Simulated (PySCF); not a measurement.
Compound: C2H6F3GeN.
Cartesian coordinates in Å at the PBE0-D3(BJ)/def2-SVP level; atoms count from 1:
```xyz
13
C2H6F3GeN angstrom
N      1.7705    0.1378    0.9656
C      1.2819    0.5661   -0.3282
Ge    -0.2898   -0.4361   -0.9782
C     -1.7525   -0.0292    0.3241
F     -2.8667   -0.7338    0.1069
F     -1.3617   -0.2903    1.5904
F     -2.0892    1.2700    0.2881
H      2.0598   -0.8377    0.9496
H      1.0461    0.2157    1.6762
H      2.0875    0.5029   -1.0769
H      1.0026    1.6316   -0.2843
H     -0.0487   -1.9533   -0.8750
H     -0.8337   -0.0607   -2.3687
```

Computed with PySCF 2.14.0, density-fitted response routines, TDDFT CAM-B3LYP/def2-SVPD, vertical, gas phase, core orbitals frozen in the response. Relativistic effects, spin–orbit coupling among them, are left out although an element past zinc is present.

Frontier orbitals with the atoms that hold most of them (Löwdin shares over 4%, at most four atoms; ? is withheld):

| orbital | ε (eV) | atoms |
| --- | --- | --- |
| LUMO+2 | 1.46 | Ge3 32%, H12 12%, C2 10%, H13 8% |
| LUMO+1 | 1.20 | Ge3 34%, H13 14%, H12 12%, C4 10% |
| LUMO | 0.81 | Ge3 42%, C2 11%, H12 9%, H13 8% |
| HOMO | -8.30 | ? |
| HOMO-1 | -10.75 | ? |
| HOMO-2 | -11.35 | Ge3 37%, H12 27%, H13 15%, C2 8% |
| HOMO-3 | -12.33 | C2 26%, N1 22%, Ge3 21%, H13 14% |

Q: Which atoms hold the HOMO, and with what shares?

A: N1 (bonded to C and 2 H) 52%; C2 (bonded to Ge, N and 2 H) 17%; Ge3 (bonded to 2 C and 2 H) 11%; H8 (bonded to N) 5%.

Q: Which atoms hold the HOMO-1, and with what shares?

A: C4 (bonded to 3 F and Ge) 24%; Ge3 (bonded to 2 C and 2 H) 22%; F7 (bonded to C) 13%; F6 (bonded to C) 12%. By element: fluorine 25% or more, carbon 24% or more, germanium 22%.

Q: How does S1 compare with the orbital gap of 9.10 eV?

A: S1 is at 5.99 eV (f = 0.0012), 3.12 eV below the gap, made of HOMO→LUMO (73%), HOMO→LUMO+2 (16%). Without the coupling terms of the response equations the lowest excitation would equal the gap.

Next come S2 at 6.57 eV (f 0.045), HOMO→LUMO+1 (56%), HOMO→LUMO+2 (24%), HOMO→LUMO (10%); S3 at 7.07 eV (f 0.0034), HOMO→LUMO+3 (66%), HOMO→LUMO+1 (18%), HOMO→LUMO (8%); S4 at 7.17 eV (f 0.160), HOMO→LUMO+2 (46%), HOMO→LUMO+1 (16%), HOMO→LUMO+3 (14%); S5 at 7.59 eV (f 0.041), HOMO→LUMO+4 (68%), HOMO→LUMO+8 (11%).

One conformer stands for the species.

Without π bonds the low states are Rydberg-like; a valence basis with one diffuse set may place them up to an eV too high.

Timing: the TDDFT CAM-B3LYP/def2-SVPD run behind this (13 atoms in its input) took 2.9 min of wall time on one thread of Arm Neoverse N1, with a peak memory of 1.2 GiB. The host was shared with other jobs.
